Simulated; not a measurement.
Reactions of C5H3AlF6O4, SMILES `[OH][Al-]1([OH])[O]C(C(F)(F)F)=CC(C(F)(F)F)=[O+]1`.

Program: an electronic-structure code. Geometries: PBE0-D4/def2-TZVP. ΔE: electronic, gas phase. CCSD(T)/CBS adds triple-zeta CCSD(T) − MP2 to the extrapolated MP2 energy (def2 sets, frozen cores). This one scheme is used for every species. Functionals use def2-TZVPP. For Br, Ga outer-core shells are correlated without core-valence functions, which leaves a few kJ/mol of doubt a bond. Scalar relativity is left out up to krypton. Each species was taken in one conformer, which may not be the lowest.

| reaction | CCSD(T)/CBS(def2) (kJ/mol) |
| --- | --- |
| `[OH][Al-]1([OH])[O]C(C(F)(F)F)=CC(C(F)(F)F)=[O+]1` + `CNB(C)Cl` → `C[NH][Al]([OH])[OH]` + `C[B-]1(Cl)OC(C(F)(F)F)=CC(C(F)(F)F)=[O+]1` | 163 |
| `[OH][Al-]1([OH])[O]C(C(F)(F)F)=CC(C(F)(F)F)=[O+]1` + `[OH][Al]([OH])[Cl]` → `[OH][Al-]1([Cl])[O]C(C(F)(F)F)=CC(C(F)(F)F)=[O+]1` + `[OH][Al]([OH])[OH]` | ? |
| `[OH][Al-]1([OH])[O]C(C(F)(F)F)=CC(C(F)(F)F)=[O+]1` + `CB(O)F` → `C[B-]1(F)OC(C(F)(F)F)=CC(C(F)(F)F)=[O+]1` + `[OH][Al]([OH])[OH]` | 116 |
| `[OH][Al-]1([OH])[O]C(C(F)(F)F)=CC(C(F)(F)F)=[O+]1` + `[F][Ga]([Cl])[Br]` → `[OH][Al]([OH])[Br]` + `FC(F)(F)C1=CC(C(F)(F)F)=[O+][Ga-]([F])([Cl])[O]1` | 48 |

Problem. Fill in the missing values. (Estimate.)

Solution. Computed: `[OH][Al-]1([OH])[O]C(C(F)(F)F)=CC(C(F)(F)F)=[O+]1` + `[OH][Al]([OH])[Cl]` → `[OH][Al-]1([Cl])[O]C(C(F)(F)F)=CC(C(F)(F)F)=[O+]1` + `[OH][Al]([OH])[OH]`: -3.3 kJ/mol.

Largest T1 diagnostic: 0.015, for `C[B-]1(Cl)OC(C(F)(F)F)=CC(C(F)(F)F)=[O+]1`.

Wall times of runs on species here (4 to 20 atoms): PBE0-D4/def2-TZVPP single point (12 runs), 1.6 to 18 s each on 2 to 11 threads, plus one NVIDIA H100 GPU for 5 of the runs; CCSD(T)/def2-TZVPP single point (12 runs), 4.6 s to 3.1 min each on 2 to 11 threads, plus one NVIDIA H100 GPU for 6 of the runs. They ran on various AMD EPYC, Arm Neoverse and Intel Xeon processors (where recorded). Some hosts and some GPUs were shared with other jobs. The program was a development build.
